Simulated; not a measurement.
Species: Ba4.25+. Configuration: [Kr] 4d10 5s2 5p(up 2.75, down 1) (fractional occupations, a model configuration). Method: scalar-relativistic Kohn-Sham, PBE, spin-polarised, spherical densities, finite nucleus; Fermi nuclear charge, rms radius 4.8378 fm; computed with a radial shooting solver on a logarithmic mesh with Libxc functionals.

Unscreened Slater integrals over Kohn-Sham orbitals (cm^-1). They are taken over the spin-up orbitals.

| integral | value |
|---|---|
| F0(5p,5p) | 111940 |
| F2(5p,5p) | 61195 |
| F0(5p,5s) | 118060 |
| G1(5p,5s) | 80118 |
| F0(5p,4d) | 138160 |
| F2(5p,4d) | 41619 |
| G1(5p,4d) | 12443 |
| G3(5p,4d) | 12060 |
| F0(5s,5s) | 125730 |
| F0(5s,4d) | 152410 |
| G2(5s,4d) | 18058 |
| F0(4d,4d) | 247980 |
| F2(4d,4d) | 126270 |
| F4(4d,4d) | 84324 |

Derived for the open shells (J is the average intra-shell exchange parameter used in DFT+U). 5p: J = F2/5 = 12240 cm^-1.

Cost: the calculation behind this took 0.18 s of wall time on one thread (processor not recorded).
